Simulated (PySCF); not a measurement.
**Md(64+): ionisation energy**

Md(64+) [Kr] 4d1 (2D) → Md(65+) [Kr] (1S), as a difference of total energies. Calculation: PySCF 2.14, in an uncontracted even-tempered set (18 s from 10 bohr⁻², ratio 2.5; 14 p from 14 bohr⁻², ratio 2.5; 8 d from 14 bohr⁻², ratio 2.5; 4 f from 55 bohr⁻², ratio 2.7; 3 g from 82 bohr⁻², ratio 2.7); the spin-free X2C one-electron Hamiltonian (Gaussian nucleus). Correlated levels: outer shells: [Ar] 3d10 frozen; virtual orbitals above 40 to 60 times the deepest correlated orbital energy dropped. The calculations carry no spin-orbit coupling.

```tsv
method	ionisation energy (eV)
UHF	4315.0
LDA	4318.3
PBE	4318.6
PBE0	4318.2
r2SCAN	4317.4
MP2 (outer shells)	4314.7
SCS-MP2 (outer shells)	4314.7
```

A first-order spin-orbit estimate (lowest level to lowest level, LS coupling) adds 57.510 eV.

Breit and QED terms and the two-electron picture change are absent.

First order in ζ underestimates the shift of j = l − 1/2 levels at high Z.

For comparison: 4371 ± 24 eV (theoretical estimate listed by NIST; NIST Atomic Spectra Database, ionization energies).
